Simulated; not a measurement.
Program: an electronic-structure code. Geometries: PBE0-D4/def2-TZVP. ΔE: electronic, gas phase. CCSD(T)/CBS is the MP2 limit (def2-TZVPP, def2-QZVPP) plus CCSD(T) − MP2 in def2-TZVPP, frozen cores. This one scheme is used for every species. DFT in def2-TZVPP. Each species was taken in one conformer, which may not be the lowest.

`C[SiH2]C(F)(F)F` + NH₃ → `C[SiH2]N` + `FC(F)F`  (ligand exchange at the Si–C bond)

```csv
level,ΔE (kJ/mol)
BLYP-D4,-60.8
revPBE,-61.4
CCSD/def2-TZVPP,-76.7
CCSD(T)/def2-TZVPP,-73.7
```

What does CCSD(T)/CBS give? (Best estimate.)

Computed: -70.6 kJ/mol. The listed levels differ from it by 9.8, 9.2, -6.1, -3.1 kJ/mol.

Largest T1 diagnostic among the species: 0.012.

Leaving LDA and LC-ωPBE aside and taking each functional with its dispersion term where it has one, the values, not all of them listed here, spread over 18.6 kJ/mol, from PBE-QIDH to revPBE-D4. From BLYP to BHLYP (50 % exact exchange), in def2-TZVPP and without D4, ΔE moves by −15.8 kJ/mol. The D4 term adds +3.1 kJ/mol with B3LYP and +1.9 kJ/mol with PBE0; it sums over pairs of atoms, weighted by their polarisabilities, and B3LYP, whose exchange is more repulsive, gets the larger term.

B3LYP here is the variant with VWN-RPA as its local correlation; programs differ in this.

CCSD(T)/CBS has its own doubt, a few kJ/mol and more with outer-core shells, so smaller differences from it don't rank the levels.

Wall-clock times of runs on species here (4 to 11 atoms): LC-wPBE/def2-TZVPP single point (2 runs), 0.7 to 0.75 s each; PBE0-D4/def2-TZVP vibrational analysis (4 runs), 7.5 s to 3.1 min each. They ran on 2 to 4 threads of various AMD EPYC and Arm Neoverse processors (where recorded). Some hosts were shared with other jobs. The program was a development build.
